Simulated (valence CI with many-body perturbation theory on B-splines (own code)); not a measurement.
# Valence orbitals of Pa LXI

Level of theory: relativistic CI+MBPT: three valence electrons over a frozen Dirac-Fock core [Ar] 3d10, a basis of 11 s, 11 p, 10 d, 8 f, 5 g, 2 h functions for each j, with the one-electron correlation potential Σ1 (screened to all orders), the two-electron term Σ2, the three-electron term Σ3, Breit, model QED; selected single and double excitations, second order for the rest, scaled by the run's own slope (own B-spline code, finite nucleus).

The last digits are not significant, and no measured levels were compared; by estimate large intervals hold to a few tenths of a per cent, small ones and those within an open d or f shell to about a per cent.

These are the spectroscopic orbitals of the CI (the correlating ones are not listed), shaped by the core and the other valence electrons. h is the expectation value of the core's Dirac-Fock operator, without the valence repulsion; Σ1 is computed up to l = 3 at one energy for each symmetry, that of its lowest orbital but kept below the first core excitation, so for empty shells it is not the orbital's own correlation shift; Breit and QED include the response of the core.

| Orbital | h (hartree) | Σ1 (cm⁻¹) | Breit (cm⁻¹) | QED (cm⁻¹) | ⟨r⟩ (bohr) |
| --- | --- | --- | --- | --- | --- |
| 4s1/2 | -163.94 | -16732 | 35860 | 27353 | 0.2917 |
| 5s1/2 | -98.774 | -6197 | 16241 | 12778 | 0.4846 |
| 6s1/2 | -66.012 | -3043 | 8538 | 6900 | 0.7279 |
| 7s1/2 | -47.218 | -1746 | 5105 | 4156 | 1.020 |
| 8s1/2 | -35.442 | -1101 | 3296 | 2696 | 1.361 |
| 9s1/2 | -27.579 | -741 | 2252 | 1847 | 1.751 |
| 4p1/2 | -158.65 | -18256 | 56150 | 3325 | 0.2863 |
| 5p1/2 | -96.173 | -6795 | 25657 | 1567 | 0.4835 |
| 6p1/2 | -64.561 | -3387 | 13648 | 862 | 0.7296 |
| 7p1/2 | -46.33 | -1958 | 8227 | 524 | 1.025 |
| 8p1/2 | -34.86 | -1241 | 5341 | 342 | 1.369 |
| 9p1/2 | -27.177 | -838 | 3663 | 235 | 1.762 |
| 4p3/2 | -147.36 | -14428 | 29559 | 4788 | 0.3098 |
| 5p3/2 | -90.801 | -5812 | 13805 | 2286 | 0.5134 |
| 6p3/2 | -61.587 | -2998 | 8514 | 1271 | 0.7659 |
| 7p3/2 | -44.512 | -1766 | 5189 | 779 | 1.067 |
| 8p3/2 | -33.669 | -1133 | 3395 | 512 | 1.418 |
| 9p3/2 | -26.355 | -772 | 2343 | 354 | 1.818 |
| 4d3/2 | -139.63 | -17327 | 25244 | -981 | 0.2952 |
| 5d3/2 | -87.07 | -6753 | 11955 | -421 | 0.5043 |
| 6d3/2 | -59.507 | -3453 | 6600 | -222 | 0.7619 |
| 7d3/2 | -43.235 | -2029 | 4037 | -132 | 1.069 |
| 8d3/2 | -32.829 | -1300 | 2649 | -84.9 | 1.425 |
| 4d5/2 | -137.29 | -15832 | 16194 | 203 | 0.3013 |
| 5d5/2 | -85.919 | -6165 | 7348 | 145 | 0.5119 |
| 6d5/2 | -58.856 | -3156 | 4080 | 94.1 | 0.7711 |
| 7d5/2 | -42.832 | -1856 | 2472 | 62.6 | 1.079 |
| 8d5/2 | -32.562 | -1191 | 1613 | 43.3 | 1.437 |
| 4f5/2 | -129.22 | -16375 | 11402 | -856 | 0.2694 |
| 5f5/2 | -82.3 | -5407 | 4840 | -407 | 0.4862 |
| 6f5/2 | -56.884 | -2716 | 2531 | -227 | 0.7506 |
| 7f5/2 | -41.632 | -1603 | 1510 | -140 | 1.064 |
| 4f7/2 | -128.51 | -15255 | 5365 | -344 | 0.2720 |
| 5f7/2 | -81.908 | -5065 | 2340 | -146 | 0.4894 |
| 6f7/2 | -56.652 | -2563 | 1268 | -77.3 | 0.7543 |
| 7f7/2 | -41.485 | -1519 | 768 | -46.4 | 1.068 |
| 5g7/2 | -79.931 |  | 647 | -113 | 0.4406 |
| 6g7/2 | -55.55 |  | 516 | -76.9 | 0.7079 |
| 7g7/2 | -40.807 |  | 357 | -51.9 | 1.025 |
| 5g9/2 | -79.76 |  | 83.8 | 7.4 | 0.4422 |
| 6g9/2 | -55.449 |  | 69.4 | -5.8 | 0.7098 |
| 7g9/2 | -40.743 |  | 45.3 | -6.8 | 1.027 |
| 6h9/2 | -55.233 |  |  |  | 0.6349 |
| 6h11/2 | -55.169 |  |  |  | 0.6361 |

Among the shells of the start configuration 4s2 4p1, Σ1 is largest in size for 4p1/2, where it is 0.052 % of h.

Lowest root of each symmetry, sizes in configuration state functions:

| J | Parity | Roots | Reference | Variational | Second order | Change by selected CI (cm⁻¹) | Change by second order (cm⁻¹) |
| --- | --- | --- | --- | --- | --- | --- | --- |
| 1/2 | even | 13 | 79 | 9505 | 9212 | -3460 | 0 |
| 3/2 | even | 21 | 133 | 16641 | 12748 | -2221 | 0 |
| 5/2 | even | 23 | 148 | 20796 | 16035 | -2971 | 0 |
| 7/2 | even | 16 | 121 | 19787 | 18278 | -4022 | -3 |
| 9/2 | even | 9 | 83 | 14248 | 20031 | -4648 | -4 |
| 11/2 | even | 2 | 40 | 7525 | 15730 | -2906 | -4 |
| 1/2 | odd | 14 | 79 | 10690 | 6743 | -3511 | 0 |
| 3/2 | odd | 25 | 131 | 19561 | 12820 | -3246 | 0 |
| 5/2 | odd | 26 | 140 | 23315 | 13488 | -3208 | -1 |
| 7/2 | odd | 21 | 119 | 22521 | 15603 | -3324 | -1 |
| 9/2 | odd | 13 | 77 | 18631 | 15608 | -1937 | -1 |
| 11/2 | odd | 6 | 41 | 12004 | 15342 | -4886 | -3 |
| 13/2 | odd | 2 | 14 | 6091 | 13420 | -4221 | -3 |

The run behind this took 1.7 min of wall time on one thread of Arm Neoverse V1. The host was shared with other jobs.
